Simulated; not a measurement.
Reactions of FGeH₃ (`[F][GeH3]`).

Program: an electronic-structure code. Geometries: PBE0-D4/def2-TZVP. ΔE: electronic, gas phase. CCSD(T)/CBS is the MP2 limit (def2-TZVPP, def2-QZVPP) plus CCSD(T) − MP2 in def2-TZVPP, frozen cores. This one scheme is used for every species. Functionals use def2-TZVPP. Open shells (•) are unrestricted, without spin–orbit coupling. For Ge outer-core shells are correlated without core-valence functions, which leaves a few kJ/mol of doubt a bond. Scalar relativity is left out up to krypton. One conformer a species, not always the lowest.

```tsv
reaction	ωB97M-V (kJ/mol)	PBE-D4 (kJ/mol)	PBE0-D4 (kJ/mol)
`[F][GeH3]` + `N=C=S` → `S=C=[N][GeH3]` + H–F	9	12	4
`[F][GeH3]` + `CCN` → `CC[NH][GeH3]` + H–F	59	55	53
`[F][GeH3]` + `[NH2][GeH3]` → `[GeH3][NH][GeH3]` + H–F	52	50	46
`[F][GeH3]` + `[SiH3]`• → `[F][GeH2]`• + SiH₄	-34	-27	-23
`[F][GeH3]` + `NCS` → `NC[S][GeH3]` + H–F	1	-7	-9
`[F][GeH3]` + `[BH2][AlH2]` → `[AlH2][BH][GeH3]` + H–F	54	37	39
`[F][GeH3]` + `F[C](F)F`• → `[F][GeH2]`• + `FC(F)F`	-102	-93	-91
`[F][GeH3]` + `O[SiH2]N[SiH](O)F` → `O[SiH2][GeH2][F]` + `N[SiH](O)F`	68	49	57
`[F][GeH3]` + `BO[SiH2]C` → `BO[SiH2][GeH2][F]` + CH₄	0	-14	-9
`[F][GeH3]` + `C[SiH2]O` → `C[SiH2][O][GeH3]` + H–F	20	21	17
```

Problem. Give the CCSD(T)/CBS values in the same order. (An estimate is asked.)

Solution. The program gave: -3, 47, 39, -20, -8, 41, -92, 68, -4, 10 kJ/mol.

Largest T1 diagnostic: 0.019, for `N=C=S`.

Wall-clock times of runs on species here: PBE0-D4/def2-TZVP vibrational analysis (22 runs), 1.2 s to 2.5 min each. They ran on 2 to 4 threads of various AMD EPYC, Arm Neoverse and Intel Xeon processors (where recorded), plus one NVIDIA H100 GPU for one of the runs. Some shared hosts and GPUs; development build.
